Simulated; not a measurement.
Two members of one family ([Ln(H2O)6]3+), computed with an electronic-structure code in the gas phase; def2 core potentials for Nd, Sm, no spin–orbit coupling. The two geometries come from different levels. HOMO and LUMO are taken over both spins. With an open 4f shell the SCF may have ended above the lowest state. The structures are stationary points that may keep the symmetry of their start.

First: [Nd(H2O)6]3+ (quartet, charge 3, r2SCAN-D4/def2-SVP geometry).

Cartesian coordinates in Å:
```
Nd 0.001 0.002 0.001
O 0.638 -1.072 -2.067
H 1.301 -1.780 -2.202
H 0.295 -0.901 -2.968
O -0.639 1.074 2.070
H -0.289 0.907 2.970
H -1.306 1.776 2.207
O 1.712 1.673 -0.341
H 2.346 1.746 -1.084
H 1.934 2.437 0.228
O -1.711 -1.668 0.346
H -1.940 -2.429 -0.227
H -2.340 -1.744 1.093
O 1.586 -1.371 1.201
H 1.437 -2.246 1.614
H 2.529 -1.183 1.387
O -1.586 1.366 -1.208
H -2.526 1.172 -1.400
H -1.441 2.242 -1.620
```

| level | HOMO (eV) | LUMO (eV) | gap (eV) |
| --- | --- | --- | --- |
| PBE-D4/def2-SVP | -19.50 | -18.04 | 1.46 |
| PBE-D4/def2-TZVP | -19.63 | -18.16 | 1.47 |
| r2SCAN-D4/def2-TZVP | -20.33 | -17.33 | 3.00 |
| PBE0-D4/def2-SVP | -22.42 | -15.54 | 6.88 |
| PBE0-D4/def2-TZVP | -22.56 | -15.54 | 7.01 |

Metal–donor distances: 6 × O 2.42 Å.

Second: [Sm(H2O)6]3+ (sextet, charge 3, PBE-D4/def2-SVP geometry).

```xyz
19

Sm   -0.0051   -0.0017    0.0020
O    -2.3137    0.6706   -0.0315
H    -2.8004    1.2043    0.6404
H    -2.9955    0.4717   -0.7170
O     2.3048   -0.6685    0.0308
H     2.9855   -0.4727    0.7166
H     2.7891   -1.2057   -0.6405
O    -0.6040   -2.0386    1.1211
H    -1.4985   -2.3242    1.4223
H    -0.0042   -2.7500    1.4459
O     0.6013    2.0328   -1.1162
H     0.0047    2.7474   -1.4414
H     1.4972    2.3123   -1.4191
O     0.2889    1.0951    2.1417
H     0.5638    2.0286    2.3121
H     0.1743    0.7171    3.0474
O    -0.2861   -1.0872   -2.1454
H    -0.1556   -0.7075   -3.0468
H    -0.5463   -2.0236   -2.3225
```

Problem. Estimate how these quantities change from the first to the second (second minus first).

Solution. 
```json
{"level": "PBE-D4/def2-SVP", "Δ HOMO (eV)": "-0.55", "Δ LUMO (eV)": "-1.51", "Δ gap (eV)": "-0.96"}
{"level": "PBE-D4/def2-TZVP", "Δ HOMO (eV)": "-0.63", "Δ LUMO (eV)": "-1.56", "Δ gap (eV)": "-0.93"}
{"level": "r2SCAN-D4/def2-TZVP", "Δ HOMO (eV)": "-0.53", "Δ LUMO (eV)": "-1.97", "Δ gap (eV)": "-1.44"}
{"level": "PBE0-D4/def2-SVP", "Δ HOMO (eV)": "0.03", "Δ LUMO (eV)": "-2.04", "Δ gap (eV)": "-2.07"}
{"level": "PBE0-D4/def2-TZVP", "Δ HOMO (eV)": "0.03", "Δ LUMO (eV)": "-1.98", "Δ gap (eV)": "-2.01"}
```

Metal–donor distances: 6 × O 2.40 to 2.42 Å.

Wall time of the runs with 19 atoms in the input: PBE-D4/def2-SVP single point (2 runs), 33 to 38 s each; PBE-D4/def2-TZVP single point (3 runs), 40 to 73 s each; PBE0-D4/def2-SVP single point (2 runs), 41 to 86 s each; PBE0-D4/def2-TZVP single point (3 runs), 1.7 to 2.7 min each; PBE-D4/def2-SVP relaxation, 2.2 min; r2SCAN-D4/def2-SVP relaxation, 3.1 min; r2SCAN-D4/def2-TZVP single point (2 runs), 3 to 4.4 min each. They ran on 4 threads of Intel Xeon or Intel Xeon at 2.5 GHz. Launch command: `dft run in.yaml --threads 4 --pin off --events-out ev --progress --plain --max-ram 9574MiB`. This isn't a like-for-like benchmark. The hosts were shared, and the program was a development build.
